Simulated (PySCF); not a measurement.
Relativistic effects on the NMR shieldings of Mo(CS)(CO)5 (SMILES [O+]#[C-]->[Mo](<-[C-]#[O+])(<-[C-]#[O+])(<-[C-]#[O+])(<-[C-]#[O+])<-[C-]#[S+])

Bonds: Mo1-C2 2.002 Å, Mo1-C4 2.086 Å, Mo1-C6 2.056 Å, Mo1-C8 2.056 Å, Mo1-C10 2.056 Å, Mo1-C12 2.056 Å, C2-S3 1.548 Å, C4-O5 1.140 Å, C6-O7 1.141 Å, C8-O9 1.141 Å, C10-O11 1.141 Å, C12-O13 1.141 Å.

[PySCF integrals, density fitting: GIAO shieldings; PBE0/pcSseg-1 (x2c-TZVPall-2c with s functions decontracted on Mo, pcSseg-1 with s functions decontracted on S), no solvent, Gaussian nuclear model, PBE0-D3(BJ)/def2-SVP geometry]

Equivalent atoms are averaged.

Isotropic shieldings, scalar-relativistic X2C:
```csv
atoms,σ (ppm)
Mo1,1148
S3,114.4
O5,-101.7
O7/O9/O11/O13,-93.0
C2,-161.4
C4,-32.1
C6/C8/C10/C12,-32.3
```

Task: Give the shieldings of the two-component calculation and the changes.

Result: 
| atoms | place against the nearest atom past Zn | spin change | σ, full (ppm) |
| --- | --- | --- | --- |
| Mo1 | itself | +445 | 1593 |
| S3 | 2 bonds away | +24.9 | 139.3 |
| O5 | 2 bonds away | +0.8 | -100.9 |
| O7/O9/O11/O13 | 2 bonds away | +0.8 | -92.2 |
| C2 | bonded | +7.4 | -154.1 |
| C4 | bonded | +5.1 | -27.0 |
| C6/C8/C10/C12 | bonded | +4.5 | -27.8 |

Spin change: spin–orbit X2C less spin-free X2C; at a heavy nucleus it also holds the spin-dependent field terms, which shield all compounds of the element alike (a few ppm at F already). Among H and C the largest spin change is at C2 (bonded): shielded by 7.4 ppm, so its chemical shift falls against a spin-free estimate.

Task: How much does spin–orbit coupling lower the total energy, and what happens to the HOMO–LUMO gap?

Result: With screened-nuclear spin–orbit coupling the energy falls by 7.2 eV, nearly all of it in the cores of the heavy atoms; the gap goes from 4.68 to 4.64 eV.

Time and hardware: of two timed runs behind this (inputs of 13 atoms), the shorter took 4.5 min of wall time and the longer 17 min, on one thread of Arm Neoverse V2. The hosts were shared with other jobs.
